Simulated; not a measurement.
A set of 12 reactions (ligand exchange), with CCSD(T)/CBS values in kJ/mol:

```json
{"reaction": "`C[CH](C)[Zn][OH]` + NH₃ → `[NH2][Zn][OH]` + `CCC`", "ΔE": "-44.6"}
{"reaction": "`[F][Al]([Cl])[O][SiH3]` + `OB(O)S` → `OB(O)S[SiH3]` + `[OH][Al]([F])[Cl]`", "ΔE": "54.9"}
{"reaction": "`[F][Al]([Cl])[O][SiH3]` + CH₃OH → `C[O][Al]([F])[O][SiH3]` + HCl", "ΔE": "28.4"}
{"reaction": "`C[SiH2][SiH](N)Cl` + NH₃ → `N[SiH2][SiH](N)Cl` + CH₄", "ΔE": "-46.9"}
{"reaction": "`O[CH2][InH][Br]` + `O[SiH3]` → `[SiH3][O][InH][Br]` + CH₃OH", "ΔE": "-78.5"}
{"reaction": "`[Cl][Ti]([Cl])([Cl])[c]1ccccc1` + H₂S → `[SH][Ti]([Cl])([Cl])[Cl]` + `c1ccccc1`", "ΔE": "-103.9"}
{"reaction": "`[SiH3]C[SiH2]P` + HCl → `P[SiH2]Cl` + `C[SiH3]`", "ΔE": "-88.3"}
{"reaction": "`C[N](C)[Zn][F]` + HCl → `[F][Zn][Cl]` + `CNC`", "ΔE": "-125.9"}
{"reaction": "`C[SiH2]C(=N)O` + H₂Se → `N=C(O)[SiH2][SeH]` + CH₄", "ΔE": "-51.2"}
{"reaction": "`C#[C][Ti]([OH])([F])[Cl]` + HI → `[OH][Ti]([F])([Cl])[I]` + `C#C`", "ΔE": "-117.8"}
{"reaction": "`C[Se]C[SiH3]` + `C=CNC` → `C=CN(C)[SiH3]` + `C[Se]C`", "ΔE": "-58.5"}
{"reaction": "`[SiH3]C1OC=CO1` + `OB1N[SiH2]1` → `[SiH3]OB1N[SiH2]1` + `C1=COCO1`", "ΔE": "-120.6"}
```

Gas-phase electronic energies from the program, PBE0-D4/def2-TZVP geometries. CBS: MP2 limit from def2 TZ/QZ plus the TZ coupled-cluster correction, frozen cores. This one scheme is used for every species. Functionals use def2-TZVPP. B3LYP here is the variant with VWN-RPA as its local correlation; programs differ in this. def2 core potentials past Kr. For Br, I, In, Se, Ti outer-core shells are correlated without core-valence functions, which leaves a few kJ/mol of doubt a bond. Scalar relativity is left out up to krypton. Each species was taken in one conformer, which may not be the lowest.

(1) Give the mean, mean absolute and largest difference (level minus CCSD(T)/CBS, kJ/mol) for: r2SCAN-D4, PBE0-D4, B3LYP-D4, ωB97X-V, B2PLYP, PBE, r2SCAN, PBE0, B3LYP, MP2/def2-TZVPP, CCSD/def2-TZVPP, HF/def2-QZVPP, MP2/def2-QZVPP, SCS-MP2/def2-QZVPP. (Estimate.)

The largest T1 diagnostic in the set is 0.026, for `[SH][Ti]([Cl])([Cl])[Cl]` (customary mark 0.02).

CCSD(T)/CBS is a level of theory with its own doubt, and the functionals carry their triple-zeta basis error, so these figures describe this set and don't rank the functionals.

## Answers

(1) The program gave:
| level | mean | mean absolute | largest |
| --- | --- | --- | --- |
| r2SCAN-D4 | -0.6 | 3.9 | -13.6 |
| PBE0-D4 | 1.5 | 4.9 | 13.0 |
| B3LYP-D4 | 0.3 | 3.1 | 6.4 |
| ωB97X-V | 0.8 | 2.1 | 6.2 |
| B2PLYP | -2.3 | 4.6 | -17.4 |
| PBE | 2.5 | 9.2 | 20.3 |
| r2SCAN | -1.0 | 4.2 | -16.9 |
| PBE0 | 0.8 | 5.8 | -14.7 |
| B3LYP | -0.8 | 5.4 | -15.5 |
| MP2/def2-TZVPP | -1.0 | 4.1 | 14.0 |
| CCSD/def2-TZVPP | 2.2 | 4.4 | 13.1 |
| HF/def2-QZVPP | -7.3 | 15.8 | -36.7 |
| MP2/def2-QZVPP | -2.3 | 3.9 | -13.5 |
| SCS-MP2/def2-QZVPP | -2.1 | 3.7 | -6.9 |

Wall-clock times of runs on species here (2 to 15 atoms): PBE0-D4/def2-TZVPP single point (42 runs), 0.2 to 8.6 s each on 2 to 4 threads, plus one NVIDIA H100 GPU for 2 of the runs; wB97X-V/def2-TZVPP single point (42 runs), 0.45 to 17 s each on 2 to 4 threads, plus one NVIDIA H100 GPU for 2 of the runs; PBE0-D4/def2-TZVP relaxation (42 runs), 0.6 s to 2 min each on 2 to 4 threads, plus one NVIDIA H100 GPU for 2 of the runs; PBE0-D4/def2-TZVP vibrational analysis (38 runs), 1.5 s to 5.4 min each on 2 to 4 threads, plus one NVIDIA H100 GPU for one of the runs. They ran on various AMD EPYC, Arm Neoverse and Intel Xeon processors (where recorded). Some hosts and some GPUs were shared, and the program was a development build.
